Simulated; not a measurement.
A structure relaxed at r2SCAN-D4/def2-SVP, charge 0, singlet:

```csv
atom,x (Å),y (Å),z (Å)
C1,1.603,-1.351,2.420
C2,2.284,-1.685,3.655
C3,-1.337,0.064,-2.910
C4,-2.018,0.386,-4.148
C5,-0.442,2.148,0.816
C6,-0.719,3.477,1.324
C7,0.506,-2.446,-0.930
C8,-1.447,-1.455,0.411
C9,1.798,-0.231,-1.055
Cr10,0.160,-0.766,-0.292
N11,1.064,-1.129,1.409
N12,-0.779,-0.241,-1.932
N13,-0.221,1.080,0.409
O14,0.727,-3.516,-1.335
O15,-2.418,-1.939,0.817
O16,2.814,0.035,-1.545
H17,2.654,-2.723,3.620
H18,1.605,-1.592,4.517
H19,3.147,-1.020,3.822
H20,-2.081,-0.506,-4.793
H21,-1.480,1.171,-4.702
H22,-3.043,0.741,-3.954
H23,-0.641,4.223,0.517
H24,0.000,3.747,2.113
H25,-1.735,3.527,1.747
```

(1) Give its formula, name or SMILES.

(2) Summarise the bond lengths by kind (pairs closer than 1.2 times the sum of covalent radii, bridged metal pairs left out).

Answers

(1) mer-Cr(NCMe)3(CO)3 (C9H9CrN3O3).

(2) 3 × C–N 1.16 to 1.17 Å; 3 × C–Cr 1.83 to 1.88 Å; 3 × Cr–N 1.96 to 2.01 Å; 3 × C–O 1.16 to 1.17 Å; 3 × C–C 1.45 Å; 9 × C–H 1.10 Å. The metal has 6 neighbours: C 1.83 Å, C 1.88 Å, C 1.88 Å, N 1.96 Å, N 1.96 Å, N 2.01 Å.

The restricted singlet is unstable towards broken spin symmetry in Hartree–Fock (as tested in another run); at r2SCAN-D4/def2-SVP this wasn't settled. Another isomer (singlet) lies 0.34 eV lower at PBE0-D4/def2-TZVP; other spin states weren't run for this one.

Run time: the r2SCAN-D4/def2-SVP relaxation behind this (25 atoms in its input) took 24 s of wall time on one NVIDIA H100 GPU, with 2 threads of AMD EPYC 7R13. Command: `dft run in.yaml --threads 2 --pin off --events-out ev --progress --plain --max-ram 22528MiB --backend cuda --devices 0, --max-vram 18GiB`. The host and GPU were shared, and the program was a development build.
